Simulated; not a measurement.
Values are calculated unless marked as measured or tabulated.
Ra3+, 85 electrons, occupied as [Hg] 6p5.

Code: a radial shooting solver on a logarithmic mesh with Libxc functionals. Model: Dirac Kohn-Sham, BLYP, spin-unpolarised, spherical densities, finite nucleus; open shells are shared between the two j in proportion to 2j + 1; Fermi nuclear charge, rms radius 5.7211 fm.

Energy parts (eV):
total: -681321.72
kinetic: 815265.31
electron-nucleus: -1739595.01
Hartree: 255036.15
exchange-correlation: -12028.17

Orbitals (lengths in bohr, moments of r in powers of bohr):
| orbital | occ. | eigenvalue (eV) | <r^4> |
|---|---|---|---|
| 1s1/2 | 2 | -103933.6 | 2.477e-07 |
| 2s1/2 | 2 | -19102.92 | 0.00003436 |
| 2p1/2 | 2 | -18408.94 | 0.00001987 |
| 2p3/2 | 4 | -15333.18 | 0.00003508 |
| 3s1/2 | 2 | -4755.842 | 0.001227 |
| 3p1/2 | 2 | -4437.537 | 0.001048 |
| 3p3/2 | 4 | -3737.455 | 0.001588 |
| 3d3/2 | 4 | -3219.593 | 0.001018 |
| 3d5/2 | 6 | -3074.383 | 0.001150 |
| 4s1/2 | 2 | -1184.551 | 0.02563 |
| 4p1/2 | 2 | -1042.588 | 0.02641 |
| 4p3/2 | 4 | -864.3334 | 0.03884 |
| 4d3/2 | 4 | -634.3754 | 0.04218 |
| 4d5/2 | 6 | -601.2599 | 0.04706 |
| 4f5/2 | 6 | -300.2196 | 0.05616 |
| 4f7/2 | 8 | -291.9861 | 0.05934 |
| 5s1/2 | 2 | -265.3668 | 0.5078 |
| 5p1/2 | 2 | -212.4509 | 0.6317 |
| 5p3/2 | 4 | -173.2556 | 0.9456 |
| 5d3/2 | 4 | -96.2272 | 1.820 |
| 5d5/2 | 6 | -90.6480 | 2.063 |
| 6s1/2 | 2 | -57.9092 | 13.14 |
| 6p1/2 | 1.66667 | -43.4024 | 21.51 |
| 6p3/2 | 3.33333 | -37.1569 | 33.06 |
| 7s1/2 | 0 | -19.9095 | 281.5 |
| 5f5/2 | 0 | -18.4802 | 40.21 |
| 5f7/2 | 0 | -18.1000 | 43.88 |

The highest occupied level is 6p3/2 at -37.157 eV. For comparison, the ionisation energy in NIST's Atomic Spectra Database is 41 eV (theoretical). In exact Kohn-Sham theory the highest level is minus the ionisation energy, but local and semilocal functionals leave it too shallow, through self-interaction and a potential that decays too fast; potentials with the right tail come closer. Summed over all electrons, <r^2> = 51.29 bohr^2, which gives a Langevin (diamagnetic) susceptibility term of -40.6 x 10^-6 cm^3/mol. The electron density at the nucleus is 4.436e+06 e/bohr^3.

Beside tabulated values, note that spin-unpolarised runs miss the spin-polarisation part of the exchange energy of open shells.

Cost: the run behind this took 0.16 s of wall time on one thread (processor not recorded).
